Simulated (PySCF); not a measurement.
# A survey of ³³S NMR shifts

[PySCF 2.14: σ from GIAO-PBE0/pcSseg-1; GFN2-xTB structure; one conformer; non-relativistic; fast rotation and ring inversion assumed for equivalent nuclei; no solvent model]

Shieldings were converted by a linear fit to measured shifts: ³³S (scatter 33.3 ppm rms vs sulfate, solution or neat liquid). A few per cent of atoms miss by over 2 rms, more outside the fitted compound classes.

Give the ³³S shifts of `CC[Si]1(C[SiH3])CSC1`, `C[SiH2]S[SiH2]C1CCC1`, `C=C[C@@H](CC)[SiH2]S[SiH3]`, `CCC/C=C\[SiH2]S[SiH3]`, `CC/C=C\[SiH2]S[SiH2]C`, `C[Si@@H]1CC(C)(C)[SiH2]S1`.

Answers


```csv
compound,environment,δ (ppm)
CC[Si]1(C[SiH3])CSC1,sulfide sulfur,-373
C[SiH2]S[SiH2]C1CCC1,sulfur bonded to 2 Si,-606
C=C[C@@H](CC)[SiH2]S[SiH3],sulfur bonded to 2 Si,-643
CCC/C=C\[SiH2]S[SiH3],sulfur bonded to 2 Si,-604
CC/C=C\[SiH2]S[SiH2]C,sulfur bonded to 2 Si,-588
C[Si@@H]1CC(C)(C)[SiH2]S1,"sulfur bonded to 2 Si, in a 5-membered ring",-604
```

Timing: 6 timed runs behind this (PBE0/pcSseg-1 NMR shielding; inputs of 22 atoms) took 47 s to 1.9 min of wall time each (median 79 s), on one thread of Arm Neoverse N1 or Arm Neoverse V1. The hosts were shared with other jobs.
